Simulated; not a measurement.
Question: These are the eigenvalues of the occupied orbitals of an atom or ion with whole-number occupations (eV). All-electron calculation, non-relativistic Kohn-Sham, SCAN, spin-polarised, spherical densities, point nucleus; meta-GGA in the generalised Kohn-Sham scheme. Program: a radial shooting solver on a logarithmic mesh with Libxc functionals.

1s up: -134938.8
1s down: -134938.8
2s up: -24120.43
2s down: -24120.40
2p up: -23443.49
2p down: -23443.44
3s down: -6390.132
3s up: -6390.128
3p down: -6045.776
3p up: -6045.769
3d up: -5403.200
3d down: -5403.186
4s up: -1753.465
4s down: -1753.424
4p up: -1585.535
4p down: -1585.481
4d up: -1271.747
4d down: -1271.668
4f up: -834.0421
4f down: -833.9619
5s up: -411.4737
5s down: -411.3169
5p up: -340.1250
5p down: -339.9628
5d up: -212.2662
5d down: -212.0626
6s up: -67.7571
6s down: -65.8387
5f up: -55.2212
5f down: -54.8025
6p up: -46.7575
6p down: -44.7264
6d up: -16.0380
7s up: -11.7196
7s down: -10.6531

Which element is it, and in what charge state? The configuration may be excited. Open shells, if any, are filled with parallel spins first.

Answer: Z = 106, seaborgium, charge +1: Sg+ in [Rn] 5f14 6d3 7s2. The list shows which subshells hold electrons but not how many an open one holds; the 1s level, -4958.9 hartree, gives Z - s = 99.6 by -(Z - s)^2/2, which with screening narrows Z to a few neighbours, and the depths of the outer levels then fix element, charge and occupations together.

The calculation behind this took 1.4 s of wall time on one thread (processor not recorded).
